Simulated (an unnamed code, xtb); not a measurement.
Final energies of CH8OSi2 (drawn as OC[SiH2][SiH3]), multiplicity 1 in kcal/mol relative to the start "flat 2D drawing with 0.05 A of noise", each level at its own relaxed geometry (xtb for GFN2-xTB, else the unnamed code in def2-TZVP; the unnamed code runs restricted). A star marks a level that ends at another structure (bonds, symmetry or shape) than B3LYP (VWN5). A few starts can't show that the lowest structure is among them.

The structure taken as zero, at B3LYP (VWN5)/def2-TZVP:

```xyz
12

O      1.5741    -0.2282    -1.2313
C      1.5309     0.0869     0.1652
Si    -0.1352    -0.5169     0.8558
Si    -1.9391     0.3271    -0.3947
H      2.4210     0.0549    -1.5931
H      2.3501    -0.3990     0.7113
H      1.6234     1.1676     0.3351
H     -0.1670    -2.0016     0.8667
H     -0.2273    -0.0464     2.2644
H     -3.2174     0.0290     0.3011
H     -1.8216     1.8015    -0.5321
H     -1.9920    -0.2748    -1.7483
```
Charge 0, spin multiplicity 1.

Some of these ends are very flat (a mode under 20 cm⁻¹), so their symmetry is not resolved and earns no star.

| start | ends at B3LYP (VWN5) as | GFN2-xTB | PBE | B3LYP (VWN5) |
|---|---|---|---|---|
| force-field geometry of the drawing | same bonds (C1); against the zero: another conformation, O–C–Si–Si torsions 177° against 53° | 1.3 | -0.3 | 0.4 |
| torsions set: O1-C2-Si3-Si4 = 0 deg, H5-O1-C2-Si3 = -60 deg, C2-Si3-Si4-H10 = -60 deg | same bonds (C1); against the zero: another conformation, H–O–C–Si torsions 64° against 179° | 0.5 | -0.1 | 0.4 |
| torsions set: O1-C2-Si3-Si4 = 180 deg, H5-O1-C2-Si3 = 180 deg, C2-Si3-Si4-H10 = -60 deg | same bonds (Cs); against the zero: another conformation, O–C–Si–Si torsions 180° against 53° | 1.5 | 0.3 | 0.4 |
| torsions set: O1-C2-Si3-Si4 = -120 deg, H5-O1-C2-Si3 = 180 deg, C2-Si3-Si4-H10 = -60 deg | same bonds (Cs); against the zero: another conformation, O–C–Si–Si torsions 180° against 53° | 0.0* | 0.3 | 0.4 |
| flat 2D drawing with 0.05 A of noise | same bonds (C1) | 0.0 | 0.0 | 0.0 |

* torsions set: O1-C2-Si3-Si4 = -120 deg, H5-O1-C2-Si3 = 180 deg, C2-Si3-Si4-H10 = -60 deg, GFN2-xTB: same bonds (C1); against B3LYP (VWN5): Si–Si 2.31 against 2.36 Å; O–C–Si–Si torsions 43° against 180°.
